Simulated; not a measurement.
Species: the argon ion Ar2+. Configuration: [Ne] 3s2 3p4 (the NIST ground configuration). Calculated with a radial shooting solver on a logarithmic mesh with Libxc functionals: scalar-relativistic Kohn-Sham, revPBE, spin-unpolarised, spherical densities, finite nucleus; Fermi nuclear charge, rms radius 3.4274 fm.

Normalised radial functions P(r) = r R(r), r in bohr:

r              2s       3p       4s
0.009086   0.3310   0.0048   0.0455
0.01183    0.4083   0.0079   0.0561
0.01541    0.4953   0.0129   0.0680
0.02006    0.5877   0.0209   0.0806
0.02612    0.6762   0.0334   0.0926
0.03401    0.7453   0.0526   0.1018
0.04429    0.7715   0.0813   0.1048
0.05767    0.7235   0.1223   0.0972
0.07509    0.5665   0.1779   0.0741
0.09778    0.2730   0.2477   0.0316
0.1273    -0.1587   0.3257  -0.0299
0.1658    -0.6830   0.3966  -0.1019
0.2159    -1.1950   0.4338  -0.1649
0.2811    -1.5476   0.4016  -0.1896
0.366     -1.6132   0.2666  -0.1469
0.4766    -1.3663   0.0189  -0.0269
0.6206    -0.9220  -0.3081   0.1413
0.8017    -0.4899  -0.6244   0.2825
1.044     -0.1879  -0.8470   0.3162
1.359     -0.0488  -0.8746   0.1730
1.77      -0.0077  -0.7052  -0.1189
2.305     -0.0006  -0.4389  -0.4305
3.001     0.0000  -0.2059  -0.6088
3.908     0.0000  -0.0682  -0.5608
5.089     0.0000  -0.0141  -0.3453
6.626     0.0000  -0.0016  -0.1391
8.628     0.0000  -0.0001  -0.0343
11.23      0.0000  0.0000  -0.0046

2s: eigenvalue -327.11 eV, 1 radial node at r = 0.117 bohr, <r> = 0.413 bohr, 90 % of the charge inside 0.645 bohr. 3p: eigenvalue -35.401 eV, 1 radial node at r = 0.485 bohr, <r> = 1.47 bohr, 90 % of the charge inside 2.25 bohr. 4s (empty): eigenvalue -13.315 eV, 3 radial nodes at r = 0.113, 0.499, 1.61 bohr, <r> = 3.54 bohr, 90 % of the charge inside 5.10 bohr.

Cost: the run behind this took 0.07 s of wall time on one thread (processor not recorded).
